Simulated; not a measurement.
Problem. Neutral thorium: order these configurations by energy. Calculated with a radial shooting solver on a logarithmic mesh with Libxc functionals: scalar-relativistic Kohn-Sham, r2SCAN, spin-polarised, spherical densities, finite nucleus; meta-GGA in the generalised Kohn-Sham scheme; Fermi nuclear charge, rms radius of each element as measured or else 0.836 A^(1/3) + 0.57 fm. Open shells are filled with parallel spins first. [Rn] 5f1 6d1 7s2; [Rn] 5f1 6d2 7s1; [Rn] 6d1 7s2 7p1; [Rn] 6d2 7s1 7p1; [Rn] 6d2 7s2; [Rn] 6d3 7p1; [Rn] 6d3 7s1; [Rn] 6d4.

Solution. From the lowest, in eV above it: [Rn] 6d3 7s1 0.000; [Rn] 6d2 7s2 0.284; [Rn] 5f1 6d1 7s2 0.928; [Rn] 5f1 6d2 7s1 1.354; [Rn] 6d4 1.619; [Rn] 6d2 7s1 7p1 2.202; [Rn] 6d1 7s2 7p1 2.812; [Rn] 6d3 7p1 3.512.

Timing: 8 timed runs behind this took 0.19 to 2.8 s of wall time each (median 0.22 s), on one thread (processor not recorded).
